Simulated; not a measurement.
Computed order of ionisation of rutherfordium. At each step one electron was removed from each of the four highest sub-shells of the ion before, moves of one valence electron (up to charge 6) and the configuration listed by NIST were tried, and the lowest configuration was kept. Calculated with a radial shooting solver on a logarithmic mesh with Libxc functionals: Dirac Kohn-Sham, PBE, spin-unpolarised, spherical densities, finite nucleus; Fermi nuclear charge, rms radius of each element as measured or else 0.836 A^(1/3) + 0.57 fm. Sub-shells are occupied by j as written (lower j first in brackets).

species                  lowest configuration found  NIST configuration  margin to the next tried (eV)  IE (eV)  NIST IE (eV)    kind
Rf14+    [Hg] 5f(5/2: 6, 7/2: 2) 6p(1/2: 2, 3/2: 0)                   -                          4.063   277.56             -
Rf15+    [Hg] 5f(5/2: 6, 7/2: 1) 6p(1/2: 2, 3/2: 0)                   -                          4.214   304.46             -
Rf16+    [Hg] 5f(5/2: 6, 7/2: 0) 6p(1/2: 2, 3/2: 0)                   -                          4.367   334.73             -
Rf17+    [Hg] 5f(5/2: 6, 7/2: 0) 6p(1/2: 1, 3/2: 0)                   -                          1.807   356.32             -
Rf18+                       [Hg] 5f(5/2: 6, 7/2: 0)                   -                          4.371   385.18             -
Rf19+                       [Hg] 5f(5/2: 5, 7/2: 0)                   -                         28.474   414.60             -
Rf20+                       [Hg] 5f(5/2: 4, 7/2: 0)                   -                         24.524   444.62             -
Rf21+                       [Hg] 5f(5/2: 3, 7/2: 0)                   -                         20.401   475.23             -
Rf22+                       [Hg] 5f(5/2: 2, 7/2: 0)                   -                         16.112   506.42             -
Rf23+                       [Hg] 5f(5/2: 1, 7/2: 0)                   -                         11.659   538.17             -
Rf24+                                          [Hg]                   -                          7.046   572.75             -
Rf25+                            [Xe] 4f14 5d10 6s1                   -                         161.32   597.54             -
Rf26+                                [Xe] 4f14 5d10                same                         165.12   791.53           791  theory
Rf27+                  [Xe] 4f14 5d(3/2: 4, 5/2: 5)                same                         23.433   827.24           825  theory

Reference values: NIST Atomic Spectra Database (exp. = measured, semi-emp. = semi-empirical, theory = theoretical value adopted there). Spin polarisation and multiplet splitting are left out, so open shells lie too high by an amount that depends on their filling.

Beside tabulated values, note that spin-unpolarised runs miss the spin-polarisation part of the exchange energy of open shells.

Time and hardware: 15 timed runs behind this needed 0.21 to 0.25 s of wall time each (median 0.24 s), on one thread (processor not recorded).
